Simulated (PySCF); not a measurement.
C$_{3}$H$_{4}$N$_{2}$, charge +1, doublet, at a GFN2-xTB geometry (a state made from the parent by changing its charge; the spin is typed, not shown lowest). Base run: B3LYP/pcseg-1 (PySCF).

Here is a job for PySCF.
```python
from pyscf import gto, scf, dft

mol = gto.M(
    atom='''
C    -0.87340843   -0.80923459    0.02324144
C    -0.93582723    0.56936153   -0.31395968
N     0.30855361    1.04717364   -0.14442309
C     1.11723326   -0.00347199    0.16146451
N     0.38254689   -1.08303382    0.31406948
H    -1.68251541   -1.50683412    0.15350116
H    -1.80191694    1.18026766   -0.50109949
H     0.61014762    2.00027835   -0.32430367
H     2.18859565    0.03737954    0.25989957
''',
    basis='pcseg-1',
    charge=1,
    spin=1,
    verbose=4,
)

mf = dft.UKS(mol)
mf.xc = 'b3lyp'
mf.kernel()
```

The base run was repeated with changes; each row names its change, and settings that it needs were set with it.

```
change                                     ΔE vs base (µEh)  grid points  electrons on the grid
-----------------------------------------  ----------------  -----------  ---------------------
base                                                    0.0       109392               35.00000
grids.atom_grid = (50, 194)                             7.7        59008               34.99997
grids.atom_grid = (99, 590)                            -1.9       288056               35.00000
grids.atom_grid = (150, 974)                           -1.7       719344               35.00000
grids.radi_method = gauss_chebyshev                    -0.1       106696               35.00000
grids.prune = off                                      -0.1       173656               35.00001
grids.prune = dft.gen_grid.sg1_prune                   -2.2        48832               35.00003
grids.atom_grid = (75, 302)                             0.0       129512               35.00000
grids.prune = dft.gen_grid.treutler_prune               0.5        95032               35.00000
grids.level = 7                                        -1.8       629976               35.00000
grids.level = 4                                        -1.9       204408               35.00000
```

Open shells are given as the SCF converged; they aren't shown to be the lowest states, and a large step between rows can be another state.
